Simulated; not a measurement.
Reactions of CH4BN (`BN=C`).

Computed with an electronic-structure code on PBE0-D4/def2-TZVP structures; ΔE is electronic, products minus reactants. CCSD(T)/CBS adds triple-zeta CCSD(T) − MP2 to the extrapolated MP2 energy (def2 sets, frozen cores). This one scheme is used for every species. Functionals use def2-TZVPP. B3LYP here is the variant with VWN-RPA as its local correlation; programs differ in this. Elements past krypton have def2 core potentials. For Ge, I outer-core shells are correlated without core-valence functions, which leaves a few kJ/mol of doubt a bond. Scalar relativity is left out up to krypton. One conformer a species, not always the lowest.

```json
{"reaction": "`BN=C` + `CB(C)CO` → `BCB(C)C` + `C=NO`", "B3LYP-D4 (kcal/mol)": "42.0"}
{"reaction": "`BN=C` + `CO[SiH2]N` → `BN[SiH2]OC` + `C=N`", "B3LYP-D4 (kcal/mol)": "-0.8"}
{"reaction": "`BN=C` + `OC(O)(O)[SiH3]` → `C=NB[SiH3]` + `OC(O)O`", "B3LYP-D4 (kcal/mol)": "-6.1"}
{"reaction": "`BN=C` + `C=C[N]([GeH3])[SiH2]Cl` → `B[N]([GeH3])C=C` + `C=N[SiH2]Cl`", "B3LYP-D4 (kcal/mol)": "0.6"}
{"reaction": "`BN=C` + `I[SiH]1C=CN1` → `C=NBI` + `C1=C[SiH2]N1`", "B3LYP-D4 (kcal/mol)": "8.5"}
{"reaction": "`BN=C` → `B1CN1`", "B3LYP-D4 (kcal/mol)": "16.9"}
```

Give the CCSD(T)/CBS values in the same order. (An estimate is asked.)

The program gave: 39.8, -3.9, -6.4, -1.9, 8.3, 12.9 kcal/mol.

Largest T1 diagnostic: 0.017, for `C=NB[SiH3]`.

Wall-clock times of runs on species here (5 to 15 atoms): PBE0-D4/def2-TZVPP single point (17 runs), 0.6 to 9 s each on 2 to 4 threads, plus one NVIDIA H100 GPU for 2 of the runs; PBE0-D4/def2-TZVP vibrational analysis (9 runs), 11 s to 3.7 min each on 2 to 4 threads. They ran on various AMD EPYC, Arm Neoverse and Intel Xeon processors (where recorded). Some hosts and some GPUs were shared, and the program was a development build.
